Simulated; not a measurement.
Input (CCSD(T)/aug-cc-pVDZ):

Input:
```yaml
crystal:
  periodic: [false, false, false]
  atoms:
    - {symbol: F, position_ang: [-0.00000000, 0.00000000, -0.00000000]}
    - {symbol: F, position_ang: [1.21776579, 1.56516803, 1.50830038]}
    - {symbol: H, position_ang: [0.74820424, 0.96165073, 0.92671083]}
    - {symbol: F, position_ang: [-2.45524065, 0.31031914, 0.28839191]}
    - {symbol: H, position_ang: [-1.50851788, 0.19066236, 0.17719011]}
    - {symbol: F, position_ang: [0.62453268, 0.47153360, -2.36543644]}
    - {symbol: H, position_ang: [0.38371746, 0.28971370, -1.45334151]}
    - {symbol: F, position_ang: [0.61294219, -2.34702077, 0.56874415]}
    - {symbol: H, position_ang: [0.37659618, -1.44202679, 0.34944058]}
basis:
  gaussian:
    orbitals: aug-cc-pVDZ
total_charge: -1
magnetization: {spin_polarized: false}
correlation: {method: ccsd_t, electrons: outside_noble_gas}
output: {forces: true}
```

End of the output:

```
cycle   8  -31.30782128 eV  change    9.6e-5 eV  update   2.3e-5
cycle   9  -31.30780182 eV  change    1.9e-5 eV  update   7.0e-6
perturbative correction -0.68802998 eV, -0.0252846356 hartree
the calculation of the forces begins
Total energy: -13630.29175531 eV, -500.9039830642 hartree
Atom 0 at    -0.000000     0.000000    -0.000000 Å, force     0.000000    -0.000000    -0.000000 eV/Å
Atom 1 at     1.217766     1.565168     1.508300 Å, force    -0.046217    -0.059401    -0.057243 eV/Å
Atom 2 at     0.748204     0.961651     0.926711 Å, force     0.060885     0.078254     0.075410 eV/Å
Atom 3 at    -2.455241     0.310319     0.288392 Å, force     0.093182    -0.011777    -0.010945 eV/Å
Atom 4 at    -1.508518     0.190662     0.177190 Å, force    -0.122755     0.015515     0.014419 eV/Å
Atom 5 at     0.624533     0.471534    -2.365436 Å, force    -0.023702    -0.017896     0.089774 eV/Å
Atom 6 at     0.383717     0.289714    -1.453342 Å, force     0.031225     0.023575    -0.118265 eV/Å
Atom 7 at     0.612942    -2.347021     0.568744 Å, force    -0.023263     0.089075    -0.021585 eV/Å
Atom 8 at     0.376596    -1.442027     0.349441 Å, force     0.030645    -0.117344     0.028436 eV/Å
Dipole moment:    -0.000000     0.000000     0.000000 e Å
```

It need not be the lowest isomer of its formula.
